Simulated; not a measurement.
Reactions of C₃H₈Mg (`C[CH](C)[MgH]`).

Calculated with an electronic-structure code (gas phase, PBE0-D4/def2-TZVP geometries, no zero-point term in ΔE). CCSD(T)/CBS is the MP2 limit (def2-TZVPP, def2-QZVPP) plus CCSD(T) − MP2 in def2-TZVPP, frozen cores. This one scheme is used for every species. Functionals use def2-TZVPP. B3LYP here is the variant with VWN-RPA as its local correlation; programs differ in this. Elements past krypton have def2 core potentials. For Br, Cd, Ga, In, Mg outer-core shells are correlated without core-valence functions, which leaves a few kJ/mol of doubt a bond. Scalar relativity is left out up to krypton. One conformer a species, not always the lowest.

```
                                                                       reaction  B3LYP-D4 (kcal/mol)  MP2/CBS(def2) (kcal/mol)  ωB97X-V (kcal/mol)  B2PLYP (kcal/mol)  CCSD(T)/CBS(def2) (kcal/mol)
      `C[CH](C)[MgH]` + `C[CH2][Cd][CH3]` → `C[CH2][MgH]` + `[CH3][Cd][CH](C)C`                 -1.0                      -1.2                -0.9               -0.9                          -1.0
         `C[CH](C)[MgH]` + `[SiH3]N[SiH3]` → `[MgH][N]([SiH3])[SiH3]` + propane                -34.7                     -36.6               -35.1              -35.1                         -36.2
                                  `C[CH](C)[MgH]` + HBr → `[MgH][Br]` + propane                -62.4                     -63.2               -64.0              -63.6                         -62.3
`C[CH](C)[MgH]` + `[OH][Ga]([OH])[OH]` → `[OH][MgH]` + `C[CH](C)[Ga]([OH])[OH]`                -24.4                     -26.7               -24.0              -23.1                         -25.5
             `C[CH](C)[MgH]` + `C[O][Zn][F]` → `[CH3][MgH]` + `CC(C)[O][Zn][F]`                -16.8                     -17.4               -17.5              -16.6                         -17.5
        `C[CH](C)[MgH]` + `CO[SiH](Cl)C#N` → `C[CH](C)[Mg][Cl]` + `CO[SiH2]C#N`                -24.6                     -26.2               -24.7              -26.1                         -25.9
                     `C[CH](C)[MgH]` + `NC(N)=O` → `[NH2][MgH]` + `CC(C)C(N)=O`                -20.1                     -23.2               -21.0              -20.7                         -22.2
   `C[CH](C)[MgH]` + `C[O][In]([OH])[OH]` → `C[O][In]([OH])[O]C(C)C` + `[MgH2]`                  2.9                       6.6                 1.8                5.3                           4.6
```

Largest T1 diagnostic: 0.017, for `C[O][Zn][F]`.

Wall-clock times of runs on species here (2 to 19 atoms): PBE0-D4/def2-TZVPP single point (24 runs), 0.4 to 23 s each on 2 to 4 threads, plus one NVIDIA H100 GPU for 5 of the runs; wB97X-V/def2-TZVPP single point (24 runs), 1.1 s to 1.7 min each on 2 to 4 threads, plus one NVIDIA H100 GPU for 5 of the runs; PBE0-D4/def2-TZVP relaxation (24 runs), 1.1 s to 6.3 min each on 2 to 4 threads, plus one NVIDIA H100 GPU for 6 of the runs; PBE0-D4/def2-TZVP vibrational analysis (19 runs), 3.1 s to 5.2 min each on 2 to 4 threads, plus one NVIDIA H100 GPU for 2 of the runs. They ran on various AMD EPYC, Arm Neoverse and Intel Xeon processors (where recorded). Some hosts and some GPUs were shared, and the program was a development build.
